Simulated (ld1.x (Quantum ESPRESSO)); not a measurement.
## Ti: TM pseudisation with PBE, scalar-relativistic reference atom.

```
Element                 : titanium
Generator               : ld1.x (Quantum ESPRESSO) 7.5
Type                    : norm-conserving Troullier–Martins (Kleinman–Bylander form)
Functional              : PBE
Relativity              : scalar-relativistic
Frozen core             : [Ar]
Valence charge          : 4
Reference configuration : 3d2 4s2 4p0
Partial waves           : 4s (bound): rc 2.50 bohr; 4p (bound, empty): rc 3.75 bohr; 4f channel at 0.35 Ry: rc 3.75 bohr; 3d (bound): rc 1.25 bohr
Local potential         : the d channel
Core correction         : none
```

Task: Estimate the cutoffs (Ry, on a coarse ladder) from which the occupation-weighted sum of valence levels, in a spherical-Bessel basis at the reference potential, stays within 10 and 1 mRy of its value at 400 Ry.

Result: 100 Ry and 120 Ry.

Task: Does the potential have ghost states?

Result: Ghost states, extra bound levels that the all-electron valence spectrum of the same l lacks: s at -247.2 eV, p at -102.0 eV. A true bound ghost makes a file unfit for plane-wave use. The logarithmic derivative shows an extra or strongly shifted pseudo pole above the reference energy (s near 1.37 Ry).

Task: Which valence shell sets the plane-wave cutoff?

Result: 3d: its level needs 120 Ry to come within 1 mRy, against 12 Ry for 4s.

Its largest configuration-test error is +428 meV (3d1 4s0 4p0). 2 of 7 tests not solved or not reliable. Not counted: 3d1 4s2 4p1 (solver errors, printed error -49.3 eV); 3d1 4s2 4p0 (solver errors, printed error -54.4 eV).

Timing: the run behind this needed 2.5 s (wall time) on one thread (processor not recorded).
